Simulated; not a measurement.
The einsteinium ion Es+, configuration [Rn] 5f9 6d1 7s2 (not the ground configuration). All-electron calculation, Dirac Kohn-Sham, PBEsol, spin-unpolarised, spherical densities, finite nucleus; open shells fill j = l - 1/2 first; Fermi nuclear charge, rms radius 5.85 fm (estimated from 0.836 A^(1/3) + 0.57 fm). Program: a radial shooting solver on a logarithmic mesh with Libxc functionals.

Radial electron density D(r) = 4 pi r^2 rho(r):

| r (bohr) | D(r) (e/bohr) |
|---|---|
| 0.002458 | 90.53 |
| 0.003358 | 116.8 |
| 0.004588 | 141.4 |
| 0.006319 | 157.9 |
| 0.008632 | 159.6 |
| 0.01179 | 148.4 |
| 0.01624 | 139.3 |
| 0.02219 | 152.9 |
| 0.03031 | 184.3 |
| 0.04174 | 192.6 |
| 0.05702 | 165.6 |
| 0.0779 | 166.8 |
| 0.1073 | 192.8 |
| 0.1466 | 151.2 |
| 0.2002 | 126.5 |
| 0.2757 | 141.5 |
| 0.3767 | 84.43 |
| 0.5146 | 51.11 |
| 0.7087 | 44.09 |
| 0.9682 | 26.28 |
| 1.323 | 14.63 |
| 1.822 | 6.386 |
| 2.489 | 2.389 |
| 3.4 | 1.033 |
| 4.682 | 0.2827 |
| 6.396 | 0.03100 |
| 8.738 | 0.0009487 |

D(r) has 4 maxima, at r = 0.00759, 0.0376, 0.106, 0.259 bohr, and minima at 0.0162, 0.0664, 0.186 bohr, inside which lie 2.12, 10.80, 30.25 electrons.

Run time: the run behind this took 0.24 s on one thread (processor not recorded).
